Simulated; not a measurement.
Reaction (formal exchange of groups at the Al–C bond): `N=[CH][AlH][F]` + `OCS[SiH3]` → `[F][AlH][S][SiH3]` + `N=CCO`

Isolated molecules relaxed with PBE0-D4/def2-TZVP; ΔE leaves out vibrations. CCSD(T)/CBS adds triple-zeta CCSD(T) − MP2 to the extrapolated MP2 energy (def2 sets, frozen cores). Functionals use def2-TZVPP. B3LYP here is the variant with VWN-RPA as its local correlation; programs differ in this. HSE06 is defined as in plane-wave codes. One conformer a species, not always the lowest.

| level | ΔE (kcal/mol) | difference from CCSD(T)/CBS |
| --- | --- | --- |
| BLYP-D4 | -38.6 | 3.9 |
| B3LYP-D4 | -41.1 | 1.4 |
| r2SCANh-D4 | -44.1 | -1.6 |
| CAM-B3LYP-D4 | -42.5 | 0.0 |
| BLYP | -38.9 | 3.6 |
| r2SCAN | -43.6 | -1.1 |
| r2SCANh | -44.2 | -1.7 |
| HSE06 | -43.5 | -1.0 |
| LC-ωPBE | -44.3 | -1.8 |
| MP2/def2-QZVPP | -43.8 | -1.3 |
| CCSD(T)/CBS | -42.5 | 0 |

Largest T1 diagnostic among the species: 0.013.

In def2-TZVPP, CCSD(T) changes the Hartree–Fock value by +2.5 kcal/mol (the triples alone add +0.5 kcal/mol) and MP2 changes it by +1.0 kcal/mol. At CCSD(T), def2-SVP lies −1.5 kcal/mol from the extrapolated value and def2-TZVPP +0.2 kcal/mol. From PBE to PBE0 (25 % exact exchange), in def2-TZVPP and without D4, ΔE moves by −2.3 kcal/mol.

CCSD(T)/CBS has its own doubt, a few kJ/mol and more with outer-core shells, so smaller differences from it don't rank the levels.

Wall times of runs on species here (7 to 10 atoms): BLYP-D4/def2-TZVPP single point (4 runs), 1.9 to 3.4 s each; PBE0-D4/def2-TZVPP single point (4 runs), 2.5 to 4.3 s each; MP2/def2-QZVPP single point (4 runs), 20 to 39 s each; PBE0-D4/def2-TZVP vibrational analysis (4 runs), 1.7 to 3 min each. They ran on 2 threads of Arm Neoverse V1 or Intel Xeon at 2.5 GHz. The hosts were shared with other jobs. The program was a development build.
